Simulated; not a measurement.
Results of a calculation; reference values are marked as such.
All-electron atom: Np4+ in [Rn] 5f3.

Level of theory: Dirac Kohn-Sham, exchange-only PBE, spin-unpolarised, spherical densities, finite nucleus; open shells fill j = l - 1/2 first; Fermi nuclear charge, rms radius 5.7436 fm (a radial shooting solver on a logarithmic mesh with Libxc functionals).

Energy parts (eV):
total: -785097.42
kinetic: 965859.08
electron-nucleus: -2026734.39
Hartree: 288870.61
exchange: -13092.72

Orbitals (lengths in bohr, moments of r in powers of bohr; r(max) is where P^2 peaks; r(90%) holds 90 % of the orbital's charge):
orbital  occ.  eigenvalue (eV)   <1/r>    r(max)  r(90%)
1s1/2       2        -118774.0   124.8  0.007972  0.0249
2s1/2       2        -22307.03   31.65   0.04778  0.0881
2p1/2       2        -21543.12   31.64   0.03397  0.0762
2p3/2       4        -17504.42   23.08   0.04303  0.0899
3s1/2       2        -5679.966   11.51    0.1349   0.214
3p1/2       2        -5327.060   11.42    0.1247   0.206
3p3/2       4        -4393.925   9.158    0.1427   0.232
3d3/2       4        -3828.244   9.062    0.1096   0.207
3d5/2       6        -3639.971   8.610    0.1144   0.214
4s1/2       2        -1485.009   4.935    0.3001   0.451
4p1/2       2        -1324.433   4.828    0.2958   0.453
4p3/2       4        -1079.790   4.049    0.3305   0.505
4d3/2       4        -822.3241   3.870    0.3181   0.512
4d5/2       6        -777.4603   3.712    0.3281   0.527
4f5/2       6        -438.9400   3.449    0.2783   0.534
4f7/2       8        -427.1368   3.389    0.2827   0.542
5s1/2       2        -361.1924   2.198    0.6218   0.922
5p1/2       2        -298.1232   2.088    0.6389   0.965
5p3/2       4        -239.3115   1.799    0.7106    1.08
5d3/2       4        -146.3728   1.579    0.7656    1.23
5d5/2       6        -137.5762   1.520    0.7890    1.27
5f5/2       3         -40.2630   1.031    0.9958    2.00
5f7/2       0         -39.1706   1.009     1.014    2.04
6s1/2       2         -84.9394  0.9442     1.311    2.00
6p1/2       2         -65.9468  0.8472     1.421    2.22
6p3/2       4         -55.3931  0.7337     1.600    2.51
6d3/2       0         -32.7404  0.5495     2.025    3.35
6d5/2       0         -31.6971  0.5309     2.095    3.45
7s1/2       0         -30.4553  0.4220     2.885    4.23
7p1/2       0         -25.1566  0.3774     3.232    4.74
7p3/2       0         -22.7686  0.3460     3.549    5.15

The highest occupied level is 5f5/2 at -40.263 eV. The density falls to 0.001 e/bohr^3 at r = 3.43 bohr. For comparison, the ionisation energy in NIST's Atomic Spectra Database is 48 eV (theoretical). In exact Kohn-Sham theory the highest level is minus the ionisation energy, but local and semilocal functionals leave it too shallow, through self-interaction and a potential that decays too fast; potentials with the right tail come closer. Summed over all electrons, <r^2> = 47.39 bohr^2, which gives a Langevin (diamagnetic) susceptibility term of -37.5 x 10^-6 cm^3/mol.

Beside tabulated values, note that spin-unpolarised runs miss the spin-polarisation part of the exchange energy of open shells.

The calculation behind this took 0.23 s on one thread (processor not recorded).
